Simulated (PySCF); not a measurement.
3,5-difluoropyridine, C5H3F2N.
Atom-mapped SMILES: `[F:1][c:2]1[cH:3][n:4][cH:5][c:6]([F:7])[cH:8]1` (hydrogens: H9 on C3; H10 on C5; H11 on C8)

The same species was optimised twice, with GFN2-xTB and with PBE0-D3(BJ)/def2-SVP (PySCF), and the same property calculations (PySCF, gas phase) were run on both structures.

| coordinate | GFN2-xTB | PBE0-D3(BJ)/def2-SVP | change |
| --- | --- | --- | --- |
| C6–F7 (Å) | 1.341 | 1.326 | -0.015 |
| F1–C2 (Å) | 1.341 | 1.326 | -0.015 |
| C3–N4 (Å) | 1.319 | 1.327 | +0.008 |
| N4–C5 (Å) | 1.319 | 1.327 | +0.008 |
| C2–C3 (Å) | 1.389 | 1.394 | +0.005 |
| C5–C6 (Å) | 1.389 | 1.394 | +0.005 |
| C6–C8 (Å) | 1.385 | 1.388 | +0.003 |
| C2–C8 (Å) | 1.385 | 1.388 | +0.003 |
| C5–C6–F7 (°) | 120.1 | 119.8 | -0.3 |
| N4–C5–C6 (°) | 121.8 | 121.6 | -0.2 |
| F1–C2–C8 (°) | 119.5 | 119.8 | +0.3 |
| C2–C8–C6 (°) | 116.1 | 116.4 | +0.3 |
| F1–C2–C3 (°) | 120.1 | 119.8 | -0.3 |
| F7–C6–C8 (°) | 119.5 | 119.7 | +0.2 |
| C2–C3–N4 (°) | 121.9 | 121.7 | -0.2 |
| C3–N4–C5 (°) | 119.3 | 119.5 | +0.2 |

Rotational constants: A = 3882, B = 1785, C = 1223 MHz (GFN2-xTB) against A = 3883, B = 1788, C = 1224 MHz (PBE0-D3(BJ)/def2-SVP). Point groups within 0.08 Å: C2v and C2v.

On the GFN2-xTB structure: HOMO (eV) -7.83 [PBE0/pcSseg-1]; LUMO (eV) -1.34 [PBE0/pcSseg-1]; dipole (D) 0.88 [PBE0/pcSseg-1]; GIAO shielding of F1/F7 (mean) (ppm) 299.3 [PBE0/pcSseg-1]; GIAO shielding of C2/C6 (mean) (ppm) 18.0 [PBE0/pcSseg-1]; GIAO shielding of C3/C5 (mean) (ppm) 47.1 [PBE0/pcSseg-1]; GIAO shielding of N4 (ppm) -104.5 [PBE0/pcSseg-1]; GIAO shielding of C8 (ppm) 69.9 [PBE0/pcSseg-1].

What do these properties become on the PBE0-D3(BJ)/def2-SVP structure?

| property | level | on GFN2-xTB | on PBE0-D3(BJ)/def2-SVP | change |
| --- | --- | --- | --- | --- |
| HOMO (eV) | PBE0/pcSseg-1 | -7.83 | -7.75 | +0.08 |
| LUMO (eV) | PBE0/pcSseg-1 | -1.34 | -1.33 | +0.01 |
| dipole (D) | PBE0/pcSseg-1 | 0.88 | 1.01 | +0.13 |
| energy, GFN2-xTB geometry as zero (kcal/mol) | PBE0/pcSseg-1 | 0.0 | -0.2 | -0.2 |
| GIAO shielding of F1/F7 (mean) (ppm) | PBE0/pcSseg-1 | 299.3 | 300.7 | +1.4 |
| GIAO shielding of C2/C6 (mean) (ppm) | PBE0/pcSseg-1 | 18.0 | 18.1 | +0.1 |
| GIAO shielding of C3/C5 (mean) (ppm) | PBE0/pcSseg-1 | 47.1 | 45.4 | -1.7 |
| GIAO shielding of N4 (ppm) | PBE0/pcSseg-1 | -104.5 | -109.6 | -5.1 |
| GIAO shielding of C8 (ppm) | PBE0/pcSseg-1 | 69.9 | 69.8 | -0.1 |

The heavy atoms differ by 0.007 Å rms after alignment. Among bonds between heavy atoms F1–C2 and C6–F7 change most and about equally (-0.015 Å). Changes are differences of the printed values. Neither structure is proved a minimum here.

Wall times with 11 atoms in the input: PBE0/pcSseg-1 NMR shielding (2 runs), 11 to 23 s each; PBE0-D3(BJ)/def2-SVP geometry optimisation, 25 s. They ran on one thread (processor not recorded). The times give a sense of scale, and aren't a controlled comparison.
